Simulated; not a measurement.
Sg13+, configuration [Hg] 5f7 6p4 7s2 (not the ground configuration). Calculated with a radial shooting solver on a logarithmic mesh with Libxc functionals: Dirac Kohn-Sham, PBE, spin-unpolarised, spherical densities, point nucleus; open shells are shared between the two j in proportion to 2j + 1.

Spin-orbit splittings of the eigenvalues, e(l+1/2) - e(l-1/2), with zeta = 2 splitting/(2l+1) and mean radii in bohr:

shell  occ.  splitting (eV)  zeta (eV)  <r> j=l-1/2  <r> j=l+1/2
2p        6            7995       5330      0.03519      0.04758
3p        6            1910       1273       0.1092       0.1313
3d       10           346.7      138.7       0.1122       0.1184
4p        6           533.0      355.3       0.2485       0.2895
4d       10           90.55      36.22       0.2817       0.2929
4f       14           26.06      7.445       0.2731       0.2783
5p        6           149.2      99.47       0.5131       0.5916
5d       10           22.59      9.037       0.6273       0.6502
5f        7           4.910      1.403       0.7406       0.7527
6p        4           40.35      26.90        1.025        1.166
6d        0           5.740      2.296        1.306        1.345
7p        0           15.05      10.03        1.826        2.016

Cost: the calculation behind this needed 0.25 s (wall time) on one thread (processor not recorded).
